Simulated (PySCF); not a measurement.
**NQR parameters of `C=N[Si@@H]([SeH])[SiH2]N`, CH₈N₂SeSi₂**

Geometry (Å), atoms numbered from 1 in this order:
```xyz
14

C    -2.7300   -0.2868    0.1497
N    -1.5209   -0.0005    0.3753
Si   -0.3859    0.6414   -0.8154
Se    0.2994    2.7173   -0.1737
Si    1.4716   -0.7495   -0.5378
N     1.7894   -0.4812    1.1544
H    -3.2386   -0.1418   -0.8282
H    -3.3659   -0.7092    0.9503
H    -1.0093    0.7903   -2.1734
H     1.2121    2.1004    0.8079
H     1.1741   -2.1648   -0.9508
H     2.6570   -0.2925   -1.3239
H     0.9976   -0.6042    1.7806
H     2.6419   -0.8338    1.5769
```

[PySCF 2.14 with density-fitted X2C routines: field gradients with picture change; PBE0/pcJ-1 (dyall-v2z on Se, pcJ-1 with s functions decontracted on Si), 2c X2C, spin–orbit coupling included (SNSO), gas phase, Gaussian nuclear model, structure from PBE0-D3(BJ)/def2-SVP]

Quadrupole moments (barn): 14N 0.02044.

Task: Give Vzz, the asymmetry η and eQq/h.

Result: 
| nucleus | atoms | Vzz (au) | η | eQq/h (MHz) |
| --- | --- | --- | --- | --- |
| 14N | N2 | -0.976 | 0.78 | -4.69 |
| 14N | N6 | -0.899 | 0.26 | -4.32 |

Task: What do the heavy atoms' gradients become without picture change, and without relativity?

Result: 
```tsv
atoms	with picture change	without	non-relativistic
Se4	-4.694	-4.842	-4.397
```

Vzz in au. Without picture change the untransformed operator acts on decoupled orbitals, whose amplitude near the nucleus is too large.

Time and hardware: of two timed runs behind this (inputs of 14 atoms), the shorter took 65 s of wall time and the longer 3.3 min, on one thread of AMD EPYC 9R45. The hosts were shared with other jobs.
